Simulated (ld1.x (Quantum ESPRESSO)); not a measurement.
Values are calculated unless marked as measured or tabulated.
## Pseudopotentials across the periodic table

Generated with ld1.x 7.5 (TM, RRKJ, ultrasoft, PAW), atompaw 4.2 or ONCVPSP 4.0.1. The cutoff is in Ry: for ld1.x and atompaw files where the sum of valence levels is converged to 10 mRy in a Bessel basis, for ONCV files where the hardest occupied wave has 1 mHa per electron of residual kinetic energy. The error is the largest all-electron minus pseudo excitation energy over each file’s own test configurations (ionisations up to +4, promotions, holes and added fractions of an electron), all of which were solved. The labels leave out finer settings (local radius, basis sizes, second energies), which also bear on the numbers. Spin-polarised tests are not counted. The rows are a selection from randomly drawn settings: files with unsolved tests, undetermined cutoffs or missed reference levels are left out.

A true bound ghost makes a file unfit for plane-wave use even where its test errors are small: the radial tests pick states by their node count and pass the ghost by.

| element | potential | cutoff (Ry) | largest error (meV) | bound ghosts |
| --- | --- | --- | --- | --- |
| Ga | ultrasoft, PBE, scalar-relativistic, rc 2.00/2.50/2.35 (spd), local d, core correction no, reference 4s1 4p0 | 6 | +319 | none |
| Ag | TM, PBE, scalar-relativistic, rc 2.65/0.90/1.90 (spd), local d, core correction yes, reference 4p6 4d10 5s1 5p0 | 160 | -112 | s |
| At | RRKJ, PBEsol, fully relativistic, rc 1.45/1.70 (sp), local s, core correction no, reference 6s2 6p5 | 60 | -79 | none |

Fill in the row for As: RRKJ, Wu–Cohen, fully relativistic, rc 1.55/2.10/1.15 (spd), local s, core correction no, reference 3d10 4s2 4p2.5.

cutoff 180 Ry, largest error -659 meV, bound ghosts: none.

Fill in the row for Po: TM, PBE, scalar-relativistic, rc 1.45/1.80/1.10 (spd), local s, core correction no, reference 5d10 6s2 6p4.

cutoff 110 Ry, largest error -76 meV, bound ghosts: none.

Fill in the row for As: TM, PBE, scalar-relativistic, rc 1.70/1.35 (sp), local p, core correction yes, reference 4s2 4p3.

cutoff 55 Ry, largest error -105 meV, bound ghosts: s.

Cost: 6 timed runs behind this took 1.4 to 3.5 s of wall time each (median 1.7 s), on one thread (processor not recorded).
